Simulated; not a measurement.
U I, 92 electrons, occupied as [Rn] 5f4 7s2 (not the ground configuration).

Method: scalar-relativistic Kohn-Sham, BLYP, spin-polarised, spherical densities, finite nucleus; open shells are filled with parallel spins first (spin-orbit coupling, left out, can overturn this in heavy ions); Fermi nuclear charge, rms radius 5.8571 fm; computed with a radial shooting solver on a logarithmic mesh with Libxc functionals.

Energy parts (eV):
| part | energy |
|---|---|
| total | -760904.17 |
| kinetic | 893602.03 |
| electron-nucleus | -1925270.99 |
| Hartree | 283638.95 |
| exchange-correlation | -12874.17 |

Orbitals (lengths in bohr, moments of r in powers of bohr; r(90%) holds 90 % of the orbital's charge):
| orbital | occ. | eigenvalue (eV) | <r^2> | <r> | r(90%) |
|---|---|---|---|---|---|
| 1s down | 1 | -115925.1 | 0.0002620 | 0.01366 | 0.0253 |
| 1s up | 1 | -115925.1 | 0.0002620 | 0.01366 | 0.0253 |
| 2s up | 1 | -21674.81 | 0.003913 | 0.05733 | 0.0896 |
| 2s down | 1 | -21674.81 | 0.003913 | 0.05733 | 0.0896 |
| 2p up | 3 | -18021.53 | 0.003496 | 0.05340 | 0.0874 |
| 2p down | 3 | -18021.52 | 0.003496 | 0.05340 | 0.0874 |
| 3s up | 1 | -5469.381 | 0.02506 | 0.1479 | 0.217 |
| 3s down | 1 | -5469.081 | 0.02506 | 0.1479 | 0.217 |
| 3p up | 3 | -4454.564 | 0.02685 | 0.1521 | 0.228 |
| 3p down | 3 | -4454.252 | 0.02685 | 0.1521 | 0.228 |
| 3d up | 5 | -3570.440 | 0.02236 | 0.1383 | 0.214 |
| 3d down | 5 | -3570.198 | 0.02236 | 0.1383 | 0.214 |
| 4s up | 1 | -1390.034 | 0.1157 | 0.3203 | 0.458 |
| 4s down | 1 | -1389.831 | 0.1158 | 0.3204 | 0.458 |
| 4p up | 3 | -1058.310 | 0.1351 | 0.3450 | 0.498 |
| 4p down | 3 | -1058.141 | 0.1351 | 0.3450 | 0.498 |
| 4d up | 5 | -723.3415 | 0.1475 | 0.3581 | 0.530 |
| 4d down | 5 | -723.1577 | 0.1475 | 0.3580 | 0.529 |
| 4f up | 7 | -368.2721 | 0.1473 | 0.3547 | 0.550 |
| 4f down | 7 | -367.9798 | 0.1472 | 0.3546 | 0.550 |
| 5s up | 1 | -305.7177 | 0.4985 | 0.6679 | 0.943 |
| 5s down | 1 | -304.6986 | 0.4970 | 0.6669 | 0.941 |
| 5p up | 3 | -203.3626 | 0.6355 | 0.7526 | 1.07 |
| 5p down | 3 | -201.9885 | 0.6329 | 0.7510 | 1.07 |
| 5d up | 5 | -95.5012 | 0.8936 | 0.8869 | 1.29 |
| 5d down | 5 | -93.7362 | 0.8893 | 0.8846 | 1.29 |
| 6s up | 1 | -45.6791 | 2.457 | 1.483 | 2.11 |
| 6s down | 1 | -43.7059 | 2.485 | 1.490 | 2.12 |
| 6p up | 3 | -21.6004 | 3.846 | 1.846 | 2.68 |
| 6p down | 3 | -20.0400 | 3.957 | 1.871 | 2.72 |
| 7s up | 1 | -3.7863 | 19.97 | 4.194 | 6.18 |
| 7s down | 1 | -3.4880 | 21.29 | 4.328 | 6.40 |
| 5f up | 4 | -1.1229 | 3.574 | 1.629 | 2.76 |

The highest occupied level is 5f up at -1.123 eV. Spin moment in Bohr magnetons: 4.

The calculation behind this needed 0.36 s of wall time on one thread (processor not recorded).
